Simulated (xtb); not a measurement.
CH4S, charge +1, doublet, at a GFN2-xTB geometry (a state made from the parent by changing its charge; the spin is typed, not shown lowest).

Input for xtb:
```
$ xtb mol.xyz --gfn 0 --chrg 1 --uhf 1 --gbsa acetonitrile --json

# file mol.xyz
6

C     -0.07388241     1.11980998     0.01035255
S     -0.04134435    -0.65009848    -0.00670276
H      1.30919756    -0.80487041     0.00288752
H     -1.10858026     1.45936870     0.00516795
H      0.44489002     1.50553466     0.89456842
H      0.45929671     1.52268287    -0.85749509
```

Q: What does this run give for the total energy, partial charges in atom order?

A: 
```json
{
  "total_energy": "-5.8925 Eh",
  "partial_charges_in_atom_order": "C1 -0.61, S2 0.22, H3 0.25, H4 0.39, H5 0.37, H6 0.37"
}
```
